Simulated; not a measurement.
Input file:

```yaml
crystal:
  periodic: [false, false, false]
  atoms:
    - { symbol: B, position_ang: [0.0, 0.0, 0.0] }
    - { symbol: C, position_ang: [0.0, 0.0, 1.6] }
    - { symbol: H, position_ang: [-0.9996, -0.3092, 1.9705] }
    - { symbol: H, position_ang: [0.7676, -0.7111, 1.9705] }
    - { symbol: H, position_ang: [0.232, 1.0203, 1.9705] }
    - { symbol: F, position_ang: [1.1431, 0.0, -0.66] }
    - { symbol: "N", position_ang: [-1.3423, 0.0, -0.775] }
    - { symbol: H, position_ang: [-2.0112, -0.8164, -0.6764] }
    - { symbol: H, position_ang: [-1.5914, 0.8164, -1.4036] }
basis:
  gaussian: { orbitals: def2-SVP }
hamiltonian:
  xc: { name: BHLYP }
relax:
  f_tol: 0.02
  max_steps: 40
```

Command:

```bash
$ dft run input.yaml --threads 1 --pin off --max-ram 2048MiB --backend cpu --events-out ev --progress --plain --runs-dir out
```

Hardware: 1 thread of Arm Neoverse V2, on a shared host.

Task: Roughly how long does this run take, and how much memory?

Result: 22 s, with a peak of 0.15 GiB, for 8 ionic steps.
